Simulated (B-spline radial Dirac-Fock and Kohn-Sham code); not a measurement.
Sg³⁺: photoemission with 723 eV photons

System: seaborgium as Sg³⁺, [Rn] 5f14 6d3 (predicted ground configuration).

Model: a relativistic central-field model (Hartree-Slater potential of the initial state, Latter tail, multipole expansion of the photon field, Dirac-Fock thresholds). Program: an atomic code on a B-spline grid. The asymmetry parameter β is from the dipole term alone. Kinetic energies are from the vacuum level. Open shells are spread statistically over j, without multiplet splitting.

The last column is dσ/dΩ = σ/(4π) · [1 + β P₂(cos θ)] at θ = 90° from the polarisation vector of linearly polarised light.

```csv
subshell,electrons,binding (eV),kinetic (eV),σ (kb),β,dσ/dΩ (kb/sr)
5s,2,637.9,85.14,30.4,-0.19,2.64
5p1/2,2,540.0,183.0,27.4,0.52,1.62
5p3/2,4,397.9,325.1,119,-0.04,9.62
5d3/2,4,253.9,469.1,90.7,-0.38,8.57
5d5/2,6,232.9,490.1,161,0.31,10.8
5f5/2,6,66.38,656.6,214,0.51,12.7
5f7/2,8,62.77,660.2,?,?,?
6s,2,130.1,592.9,8.47,0.45,0.523
6p1/2,2,96.11,626.9,5.24,0.00,0.416
6p3/2,4,69.46,653.5,23.0,0.43,1.44
6d3/2,1.2,34.10,688.9,3.29,0.01,0.261
6d5/2,1.8,32.63,690.4,5.32,0.65,0.285
```

Problem. What are σ and β for 5f7/2?

Solution. σ = 284 kb, the largest of all subshells and 29 % of the total, and β = 0.59, which gives dσ/dΩ = 16.0 kb/sr.

Run: 14 s of CPU time on 1 thread of Neoverse-N1 (shared host), peak memory 0.51 GiB.

Values without a named source are computed, but for edge energies of neutral atoms, which are taken from tables.
